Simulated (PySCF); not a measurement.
A survey of 15N NMR shifts

- coordinates at the GFN2-xTB level
- σ from GIAO-PBE0/pcSseg-1
- run in PySCF 2.14
- equivalent nuclei averaged, one conformer, gas phase, non-relativistic

Shieldings were converted by a linear fit to measured shifts: 15N: δ = -148.07 − 0.921σ (rms 6.3 ppm, 71 shifts vs CH3NO2, solution or neat liquid). A few per cent of atoms miss by over 2 rms, more outside the fitted compound classes.

**Question.** Give the 15N shifts of `O=C1CCCN1`, `C=C/N=C\CO`, `C/N=C\CC=O`, `CNP(N(C)C)N(C)C`, `CCn1nncc1Cl`.

**Answer.** 
| compound | environment | δ (ppm) |
| --- | --- | --- |
| O=C1CCCN1 | amide-type nitrogen | -278.1 |
| C=C/N=C\CO | imine nitrogen | -25.1 |
| C/N=C\CC=O | imine nitrogen | -20.1 |
| [CH3:1][NH:2][P:3]([N:4]([CH3:5])[CH3:6])[N:7]([CH3:8])[CH3:9] | N2: nitrogen bonded to C, P, H | -337.8 |
| [CH3:1][NH:2][P:3]([N:4]([CH3:5])[CH3:6])[N:7]([CH3:8])[CH3:9] | N4/7: nitrogen bonded to 2 C, P (×2) | -346.4 |
| [CH3:1][CH2:2][n:3]1[n:4][n:5][cH:6][c:7]1[Cl:8] | N4: pyridine-type nitrogen of an azole | -25.5 |
| [CH3:1][CH2:2][n:3]1[n:4][n:5][cH:6][c:7]1[Cl:8] | N5: pyridine-type nitrogen of an azole | -38.5 |
| [CH3:1][CH2:2][n:3]1[n:4][n:5][cH:6][c:7]1[Cl:8] | N3: pyrrole-type ring nitrogen | -143.2 |

Cost: 5 timed runs behind this (PBE0/pcSseg-1 NMR shielding; inputs of 13 to 25 atoms) needed 13 s to 2.5 min of wall time each (median 28 s), on one thread (processor not recorded).
